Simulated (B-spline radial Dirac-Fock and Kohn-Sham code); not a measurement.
# Subshell cross sections of Fm⁷⁺, photon energy 340 eV

System: fermium as Fm⁷⁺, configuration [Rn] 5f7.

Model: a relativistic central-field model (Hartree-Slater potential of the initial state, Latter tail, multipole expansion of the photon field, Dirac-Fock thresholds). Program: a radial B-spline solver. The asymmetry parameter β is from the dipole term alone. Kinetic energies are from the vacuum level. Open shells are spread statistically over j, without multiplet splitting.

```tsv
subshell	electrons	binding (eV)	kinetic (eV)	σ (kb)	β
5d3/2	4	271.4	68.65	104	-0.23
5d5/2	6	256.5	83.47	?	?
5f5/2	3	117.6	222.4	82.7	-0.52
5f7/2	4	115.1	224.9	124	-0.40
6s	2	169.6	170.4	23.9	0.42
6p1/2	2	138.6	201.4	22.9	0.24
6p3/2	4	117.4	222.6	68.0	-0.06
```

Problem. What are σ and β for 5d5/2?

Solution. σ = 173 kb, the largest of all subshells and 29 % of the total, and β = -0.75.

Run: 8.9 s of CPU time on 1 thread of Neoverse-N1 (shared host), peak memory 0.40 GiB.

Values without a named source are computed, but for edge energies of neutral atoms, which are taken from tables.
